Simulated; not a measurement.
Basis sets compared for Ag(CO)F (AgCOF). Charge 0, multiplicity 1. Geometry PBE-D4/def2-TZVP. The program on 4 threads of Arm Neoverse V1 on a shared host; times are rough, and most runs start from earlier orbitals.

| atom | x (Å) | y (Å) | z (Å) |
| --- | --- | --- | --- |
| Ag1 | 0.1274 | -0.1904 | 0.7247 |
| C2 | -0.1803 | 0.3030 | -1.1033 |
| O3 | -0.3743 | 0.5863 | -2.1908 |
| F4 | 0.4272 | -0.6990 | 2.5695 |

In the def2 sets Ag takes a core potential, while STO-3G treats all electrons; there is no spin–orbit coupling.

STO-3G and 6-31G are all-electron sets without relativity, so their totals don't compare with the def2 sets.

Binding counts from free atoms (Ag doublet, C triplet, O triplet, F doublet) in the same basis, without a counterpoise term.

| level | functions | energy (Eh) | HOMO (eV) | LUMO (eV) | binding per atom (eV) | wall time |
| --- | --- | --- | --- | --- | --- | --- |
| HF/STO-3G | 42 | -5355.8411 | -6.15 | 4.58 | – | 0.35 s |
| HF/def2-TZVP | 133 | -358.3773 | -11.88 | 0.91 | 2.32 | 0.5 s |
| PBE-D4/def2-SVP | 73 | -359.7828 | -6.73 | -3.40 | 4.30 | 0.5 s |
| PBE-D4/def2-TZVP (with forces) | 133 | -360.0839 | -7.09 | -3.51 | 4.26 | 1.1 s |
| r2SCAN-D4/def2-TZVP | 133 | -360.2333 | -7.36 | -3.37 | 4.07 | 1.9 s |
| PBE0-D4/def2-SVP | 73 | -359.7454 | -8.23 | -2.55 | 3.95 | 0.75 s |
| PBE0-D4/def2-TZVP | 133 | -360.0450 | -8.48 | -2.59 | 3.93 | 1.1 s |

Question: Estimate the rows for PBE-D4/def2-TZVPD, r2SCAN-D4/def2-TZVPD, PBE0-D4/def2-TZVPD.

Answer: 
```json
{"level": "PBE-D4/def2-TZVPD", "functions": "157", "energy (Eh)": "-360.0870", "HOMO (eV)": "-7.17", "LUMO (eV)": "-3.55", "binding per atom (eV)": "4.26", "wall time": "1.3 s"}
{"level": "r2SCAN-D4/def2-TZVPD", "functions": "157", "energy (Eh)": "-360.2361", "HOMO (eV)": "-7.43", "LUMO (eV)": "-3.39", "binding per atom (eV)": "4.07", "wall time": "2.5 s"}
{"level": "PBE0-D4/def2-TZVPD", "functions": "157", "energy (Eh)": "-360.0479", "HOMO (eV)": "-8.53", "LUMO (eV)": "-2.62", "binding per atom (eV)": "3.94", "wall time": "1.6 s"}
```
